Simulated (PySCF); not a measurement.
Ligand exchange on a metal centre used in film growth or etching (Ti CH3-H). All species are isolated molecules in the gas phase.

Calculation: B3LYP-D3(BJ)/def2-TZVP // PBE-D3(BJ)/def2-SVP in PySCF. All candidates: neutral, multiplicity 1. B3LYP has the VWN-RPA correlation part, as in Gaussian. 

| Quantity | Result |
|---|---|
| dipole moment | 0.00 D |
| LUMO | -3.24 eV |
| HOMO | -8.63 eV |

Q: Say which member has these values.
(A) [Ti(CH3)4]
(B) [Ti(H)4]
(C) [Ti(CH3)(H)3]
(D) [Ti(CH3)3(H)]

A: B, [Ti(H)4]. The others give [Ti(CH3)3(H)]: 1.04 D, -1.86 eV, -7.48 eV; [Ti(CH3)4]: 0.01 D, -1.65 eV, -7.28 eV; [Ti(CH3)(H)3]: 1.29 D, -2.68 eV, -8.10 eV
